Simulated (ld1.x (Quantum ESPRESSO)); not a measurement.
## Transferability test, TM potential for Si

```json
{
  "Element": "silicon",
  "Generator": "ld1.x (Quantum ESPRESSO) 7.5",
  "Type": "norm-conserving Troullier–Martins (Kleinman–Bylander form)",
  "Functional": "PBE",
  "Relativity": "non-relativistic",
  "Frozen core": "[He]",
  "Valence charge": "12",
  "Reference configuration": "2s2 2p6 3s2 3p1 (charge +1)",
  "Partial waves": "2s (bound): rc 0.80 bohr; 2p (bound): rc 0.80 bohr",
  "Local potential": "all-electron potential smoothed inside 0.60 bohr (lloc = -1)",
  "Core correction": "full core density, not smoothed (it rises at the typed radius of 0.80 bohr, so ld1.x skipped the fit)"
}
```

Occupied shells without a wave of their own: 3p, 3s. They enter only through the test configuration that unscreens the potential, and ld1.x also counts them in the model core charge.

Energies are relative to the spin-unpolarised reference configuration 2s2 2p6 3s2 3p1; without spin polarisation the order of configurations can differ from experiment.

ld1.x takes every shell without a wave as core, so the model core holds the 3p, 3s electrons as well and exchange and correlation see them twice. This cancels in the reference configuration, but the file is broken for other ones, and its errors say nothing about a proper core correction.

```json
{"valence configuration": "2s2 2p6 3s2 3p2", "charge": "0", "ΔE all-electron (eV)": "-7.751", "error AE − PS (meV)": "-180"}
{"valence configuration": "2s2 2p6 3s2 3p0", "charge": "+2", "ΔE all-electron (eV)": "16.005", "error AE − PS (meV)": "-88"}
{"valence configuration": "2s2 2p6 3s1 3p0", "charge": "+3", "ΔE all-electron (eV)": "49.907", "error AE − PS (meV)": "-946"}
{"valence configuration": "2s2 2p6 3s1 3p2", "charge": "+1", "ΔE all-electron (eV)": "7.368", "error AE − PS (meV)": "-254"}
{"valence configuration": "2s2 2p6 3s1 3p3", "charge": "0", "ΔE all-electron (eV)": "-0.992", "error AE − PS (meV)": "-428"}
{"valence configuration": "2s2 2p5 3s2 3p2", "charge": "+1", "ΔE all-electron (eV)": "102.333", "error AE − PS (meV)": "-89"}
{"valence configuration": "2s2 2p6 3s0 3p0", "charge": "+4", "ΔE all-electron (eV)": "94.964", "error AE − PS (meV)": "-2674"}
```

Levels in the configuration 2s2 2p6 3s2 3p2:

```
level  all-electron (eV)  pseudo (eV)
   2s           -138.844     -138.821
   2p            -95.591      -95.581
   3s            -10.768      -10.738
   3p             -4.090       -3.837
```

Cost: the calculation behind this took 0.73 s on one thread (processor not recorded).
